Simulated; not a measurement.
C6H15NSi, SMILES `C=CN([SiH3])C(C)(C)C`, relaxed with RKS PBE0-D4/def2-TZVP from a PBE-D4/def2-SVP geometry. The force threshold is 0.005 eV/Å; the program also tests the step.

Total charge 0; spin multiplicity 1.

Start:

```xyz
23

C     1.767   -0.898   -2.211
C     1.220   -0.822   -0.975
N     0.409    0.197   -0.463
Si    0.655    1.870   -1.005
C    -0.530   -0.169    0.647
C     0.252   -0.301    1.969
C    -1.249   -1.491    0.310
C    -1.607    0.923    0.790
H     2.453   -1.723   -2.450
H     1.571   -0.153   -2.997
H     1.442   -1.635   -0.258
H     1.998    1.924   -1.666
H    -0.396    2.361   -1.968
H     0.651    2.814    0.169
H     0.738    0.661    2.231
H    -0.419   -0.589    2.804
H     1.043   -1.073    1.891
H    -1.770   -1.410   -0.665
H    -2.001   -1.724    1.090
H    -0.551   -2.347    0.251
H    -2.331    0.634    1.577
H    -2.169    1.053   -0.157
H    -1.177    1.900    1.085
```

By how much does the energy fall, and how many steps does the optimiser take? (Best estimate.)

Computed: 0.11 eV, in 10 steps, 1 of them rejected.

Which bonds change most? (An estimate is asked.)

The program gave: N3–Si4 from 1.776 to 1.740 Å; C1–C2 from 1.353 to 1.333 Å; Si4–H13 from 1.508 to 1.489 Å; C2–H11 from 1.106 to 1.088 Å.

Give the relaxed structure. (Best estimate.)

The calculation gave: 
```xyz
23

C     1.780   -0.893   -2.157
C     1.224   -0.807   -0.948
N     0.402    0.204   -0.467
Si    0.623    1.843   -1.007
C    -0.523   -0.164    0.633
C     0.251   -0.314    1.941
C    -1.246   -1.465    0.289
C    -1.580    0.923    0.793
H     2.455   -1.709   -2.379
H     1.598   -0.167   -2.940
H     1.435   -1.597   -0.231
H     1.912    1.904   -1.730
H    -0.461    2.319   -1.910
H     0.674    2.780    0.149
H     0.737    0.628    2.207
H    -0.419   -0.597    2.757
H     1.022   -1.083    1.863
H    -1.768   -1.369   -0.666
H    -1.980   -1.697    1.064
H    -0.563   -2.312    0.215
H    -2.289    0.630    1.569
H    -2.139    1.066   -0.136
H    -1.146    1.879    1.093
```

Wall times of runs on this molecule (23 atoms): PBE0-D4/def2-SVP single point, 3 s on 4 threads; PBE0-D4/def2-TZVP relaxation, 22 s on one NVIDIA H100 GPU, with 4 threads. The processor was AMD EPYC 7R13. The hosts and some GPUs were shared, and the program was a development build.
